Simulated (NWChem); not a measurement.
AlH$_{5}$SO; SMILES of its parts S.[OH][AlH2]

```xyz
8

Al     0.6822    -0.9444    -0.0096
H      1.4593    -1.0821    -1.3962
H      1.4341    -0.8770     1.3917
O     -0.9768    -1.4564     0.0501
H     -1.3720    -2.0004    -0.6333
S     -0.0783     1.5726    -0.0574
H     -1.3029     0.9946    -0.0034
H     -0.0194     1.7308     1.2835
```
Atoms are numbered in this order, from 1.

Results from NWChem. Pople sets run with spherical d functions. All runs use the structure optimised with PBE0/def2-SVP. Ions are spin-unrestricted doublets at the neutral geometry; other ion states weren't tried. Functional: LC-ωPBE (HJS hole) with 6-31G*; rows give the range parameter ω in 1/bohr.

```
range parameter (1/bohr)  vertical ionisation energy, ΔSCF (eV)  −ε(HOMO) (eV)  ΔSCF minus −ε(HOMO) (eV)
------------------------  -------------------------------------  -------------  ------------------------
0.05                                                       9.24           6.79                      2.45
0.10                                                       9.30           7.51                      1.79
0.20                                                        [?]            [?]                       [?]
0.25                                                       9.78           9.21                      0.57
0.80                                                      10.79          11.41                     -0.62
```

Question: Complete the blanks.

Answer: 
- 0.20, vertical ionisation energy, ΔSCF (eV): 9.59
- 0.20, −ε(HOMO) (eV): 8.72
- 0.20, ΔSCF minus −ε(HOMO) (eV): 0.87
